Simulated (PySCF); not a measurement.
# Vertical excitation energies

Species: CH₇NO₂Si₂.
Cartesian coordinates in Å at the GFN2-xTB level; atoms count from 1:
```
atom  x, y, z in Å
N1    -1.9937    0.3378   -0.8935
C2    -1.9447   -0.3103    0.2910
O3    -2.9552   -0.6648    0.8700
Si4   -0.2104   -0.6556    1.0323
O5     0.8394    0.0109   -0.0146
Si6    2.3081    0.4637   -0.5459
H7    -1.1493    0.6201   -1.3577
H8    -2.8846    0.5409   -1.3215
H9     0.0457   -2.0917    1.0959
H10   -0.0676   -0.0090    2.3333
H11    2.5269    1.8229   -0.0586
H12    2.1775    0.4067   -2.0009
H13    3.3033   -0.4711   -0.0313
```

Level of theory: PySCF 2.14.0, density-fitted response routines, TDDFT CAM-B3LYP/def2-SVPD, vertical, gas phase, core orbitals frozen in the response.

Problem. What does the calculation give for the low-lying excited states?

Solution. 

| state | E (eV) | λ (nm) | f | \|μ\| (D) | main configurations (H = HOMO, L = LUMO) |
| --- | --- | --- | --- | --- | --- |
| S1 | 4.83 | 256.9 | 0.0023 | 0.35 | H→L+1 (93%) |
| S2 | 6.20 | 200.1 | 0.0022 | 0.31 | H→L (74%), H→L+6 (14%) |
| S3 | 6.91 | 179.4 | 0.0098 | 0.61 | H→L+3 (63%), H→L+2 (15%) |
| S4 | 7.13 | 174.0 | 0.028 | 1.02 | H-1→L (65%) |
| S5 | 7.14 | 173.7 | 0.124 | 2.14 | H-1→L+1 (67%), H→L (9%) |
| S6 | 7.36 | 168.5 | 0.0009 | 0.18 | H-2→L (80%) |
| S7 | 7.52 | 164.8 | 0.079 | 1.66 | H→L+4 (51%), H→L+3 (17%), H→L+8 (15%) |
| S8 | 7.68 | 161.5 | 0.050 | 1.32 | H-3→L (41%), H→L+6 (20%), H→L+2 (15%) |

Triplets, Tamm–Dancoff:

```csv
state,E (eV),λ (nm),"main configurations (H = HOMO, L = LUMO)"
T1,4.21,294.7,H→L+1 (93%)
T2,5.05,245.4,H-1→L+1 (90%)
T3,6.02,205.9,"H→L (72%), H→L+6 (19%)"
```

The lowest singlet lies at 4.83 eV (257 nm, ultraviolet) and is very weak; its leading configuration is HOMO→LUMO+1 (93%). The strongest level in the table is S5 at 7.14 eV (174 nm, f = 0.124). S1 has the pattern of n→π* at C=O. Of the 8 states listed, 4 reach f = 0.01 and none stays under 0.0005. The oscillator strengths of these states sum to 0.296; summed over the whole spectrum of an exact calculation they would give the number of electrons, 64 (Thomas–Reiche–Kuhn). Weighted by f, the mean energy of these states is 7.30 eV. No computed singlet lies in the visible range (380 to 750 nm); the lowest, at 257 nm, stands 1.56 eV above its violet end (3.26 eV). Singlets were solved by full linear response, triplets in the Tamm–Dancoff approximation.

One conformer stands for the species.

Run time: the TDDFT CAM-B3LYP/def2-SVPD run behind this (13 atoms in its input) took 54 s of wall time on one thread of Arm Neoverse N1, with a peak memory of 0.85 GiB. The host was shared, so the time is rough.
